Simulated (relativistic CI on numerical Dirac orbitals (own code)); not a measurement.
**One change at a time: Fr XXXIII**

Base calculation: Dirac-Coulomb-Breit CI, separate exchange-only KLI orbitals for each configuration, a model potential for QED, unscaled Slater integrals.

CI space (outside the closed core [Ar] 3d10 4d10): 4s2 4p6 4f9, 4s2 4p6 4f8 5s, 4s2 4p6 4f7 5s2, 4s2 4p5 4f10, 4s 4p6 4f10, 4s2 4p6 4f8 6s, 4p6 4f11. Levels of other configurations are missing.

Variants: (1) configuration mixing switched off; (2) only the first 3 configurations. Shifts of the energy above 4s2 4p6 4f9 6H°_15/2, in cm⁻¹, for the lowest level and the first level of each name with at least 55 % of one term (blank where a level changes its place among those of its configuration and J or its character, or is not in the variant):

```csv
Level,Base,Δ(1),Δ(2)
4s2 4p6 4f9 6H°_15/2,0.0,0.0,0.0
4s2 4p6 4f9 6H°_13/2,51513.3,-141.1,-138.6
4s2 4p6 4f9 4M°_21/2,96481.1,-34.6,-30.3
4s2 4p6 4f9 4M°_19/2,158889.4,-73.9,-70.5
4s2 4p6 4f9 4P°_1/2,166672.3,+873.0,+875.9
```

At this charge energies of transitions that change n are usually good to better than 1 %, and those within a shell (Δn = 0) to a few per cent. Terms inside the open d or f shell come out 10 to 20 % too wide with unscaled integrals.

Ionisation energy from the two ground configurations alone: base 1251.29 eV. The NIST ASD value (theoretical) is 1250 eV.

LS names give the leading component of a level, which can be under half, so a name can repeat, a term be missing and a line seem to break the LS rules.

Time and hardware: 3 timed runs behind this took 0.63 to 1.3 s of wall time each, on one thread (processor not recorded).
